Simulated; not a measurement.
FH5InNSi (`N[SiH2][InH][F]`). The species carries charge 0 and has multiplicity 1. In takes the def2 core potential.

Z-matrix (Å, degrees):
```
Si
In 1 2.553
N 1 1.709 2 99.4
H 1 1.495 2 110.5 3 122.5
H 1 1.490 2 112.9 3 -119.5
F 2 1.991 1 98.0 3 -11.3
H 2 1.711 1 152.5 3 168.8
H 3 1.009 1 118.9 2 16.2
H 3 1.006 1 124.2 2 173.5
```

Problem. List the harmonic frequencies (cm⁻¹, unscaled) at PBE0-D4/def2-TZVP. (Best estimate.)

Solution. The calculation gave: 40, 89, 175, 236, 304, 349, 376, 475, 495, 540, 720, 735, 876, 909, 986, 1577, 1844, 2163, 2196, 3586, 3697.

Problem. Is this a minimum?

Solution. Yes, all 21 modes are real.

Problem. Give the ideal-gas thermochemistry at 298.15 K and 1 bar (rigid rotor, harmonic oscillator; point group C1, symmetry number 1).

Solution. Zero-point energy 133.8 kJ/mol; H(298) − E = 156.5 kJ/mol; entropy 371.5 J/(mol·K), of which translation 173.7, rotation 115.5, vibration 82.2; G(298) − E = 45.7 kJ/mol. Modes under 100 cm⁻¹ are hindered rotations or soft bends, so the harmonic entropy is rough.

Wall times of runs on this molecule (9 atoms): PBE0-D4/def2-TZVP relaxation, 42 s; PBE0-D4/def2-TZVP vibrational analysis, 95 s. They ran on 4 threads of AMD EPYC 7B13. The hosts were shared, and the program was a development build.
